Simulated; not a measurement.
C₃H₉Si+, SMILES `C[Si+](C)C`. Charge 1, multiplicity 1.

```xyz
13

C    -1.4968   -0.9038   -0.3906
Si    0.0232    0.0243   -0.0022
C     1.0242   -0.4994    1.4282
C     0.5052    1.4391   -1.0435
H    -2.1716   -0.8827    0.4738
H    -1.2511   -1.9595   -0.5579
H    -2.0189   -0.5129   -1.2642
H     0.4053   -0.4928    2.3336
H     1.9010    0.1291    1.5841
H     1.3446   -1.5393    1.2882
H    -0.3064    2.1777   -1.0482
H     0.6121    1.1037   -2.0828
H     1.4293    1.9167   -0.7186
```

Problem. List the harmonic frequencies (cm⁻¹, unscaled) at PBE0-D4/def2-TZVP. (Best estimate.)

Solution. The calculation gave: 77i, 54i, 39, 217, 224, 225, 598, 625, 647, 689, 755, 793, 827, 898, 909, 1275, 1279, 1285, 1400, 1402, 1408, 1412, 1422, 1429, 3031, 3033, 3038, 3096, 3099, 3103, 3162, 3164, 3167.

Problem. Is this a minimum?

Solution. No: 2 imaginary modes, so it is a saddle point.

Wall-clock times of runs on this molecule (13 atoms): PBE0-D4/def2-TZVP relaxation, 45 s; PBE0-D4/def2-TZVP vibrational analysis, 8.2 min. They ran on 2 threads (processor not recorded). The program was a development build.
